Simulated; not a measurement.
CoBr(CO)4 (CoC4BrO4), 10 atoms. Hardware: 4 threads of Arm Neoverse V2 on a shared host.

Correlated methods freeze 22 core orbitals; core or outer-core shells of Co, Br are correlated, in sets that lack core-valence functions.

(1) How many basis functions does each of these runs have, and roughly what does it cost? PBE0-D4/def2-TZVPD, charge 0 singlet, energy, from earlier orbitals; PBE0-D4/def2-SVP, charge 0 triplet, relaxation, 19 steps; PBE-D4/def2-SVP, charge -1 doublet at the geometry of the charge 0 singlet, energy, from earlier orbitals; PBE0-D4/def2-TZVP, charge 0 unrestricted singlet, energy, from earlier orbitals; HF/STO-3G, charge 0 singlet, energy; PBE0-D4/def2-TZVP, charge 1 doublet at the geometry of the charge 0 singlet, energy; HF/STO-3G, charge 0 triplet, energy; PBE0-D4/def2-TZVP, charge 0 triplet, energy, from earlier orbitals; PBE0-D4/def2-SVP, charge -1 doublet at the geometry of the charge 0 singlet, energy; PBE-D4/def2-TZVP, charge 0 triplet, energy, from earlier orbitals; RPA@PBE/def2-TZVP, charge 0 singlet, energy, from earlier orbitals; PBE-D4/def2-SVP, charge 0 triplet, energy with a search over starts.

## Answers

(1) Other jobs shared the machine, so times can vary by a factor of up to 3. A dash marks memory too small to be measured apart from the calling script's.

| run | functions | fitting or Cholesky vectors | wall time | peak host memory (GiB) |
| --- | --- | --- | --- | --- |
| HF/STO-3G, charge 0 singlet, energy | 76 | 913 | 2.1 s | – |
| PBE-D4/def2-SVP, charge -1 doublet at the geometry of the charge 0 singlet, energy, from earlier orbitals | 175 | 1935 | 5 s | – |
| HF/STO-3G, charge 0 triplet, energy | 76 | 903 | 5.5 s | – |
| PBE-D4/def2-SVP, charge 0 triplet, energy with a search over starts | 175 | 1935 | 8.5 s | – |
| PBE0-D4/def2-SVP, charge -1 doublet at the geometry of the charge 0 singlet, energy | 175 | 1731 | 9.5 s | 1.1 |
| PBE-D4/def2-TZVP, charge 0 triplet, energy, from earlier orbitals | 341 | 2154 | 11 s | 0.77 |
| RPA@PBE/def2-TZVP, charge 0 singlet, energy, from earlier orbitals | 341 | 2381 | 21 s | 1.4 |
| PBE0-D4/def2-TZVPD, charge 0 singlet, energy, from earlier orbitals | 413 | 2469 | 22 s | 2.2 |
| PBE0-D4/def2-TZVP, charge 0 unrestricted singlet, energy, from earlier orbitals | 341 | 2381 | 27 s | 1.9 |
| PBE0-D4/def2-TZVP, charge 0 triplet, energy, from earlier orbitals | 341 | 2383 | 28 s | 1.8 |
| PBE0-D4/def2-TZVP, charge 1 doublet at the geometry of the charge 0 singlet, energy | 341 | 2381 | 92 s | 2.3 |
| PBE0-D4/def2-SVP, charge 0 triplet, relaxation, 19 steps | 175 | 1904 | 2.5 min | 0.98 |
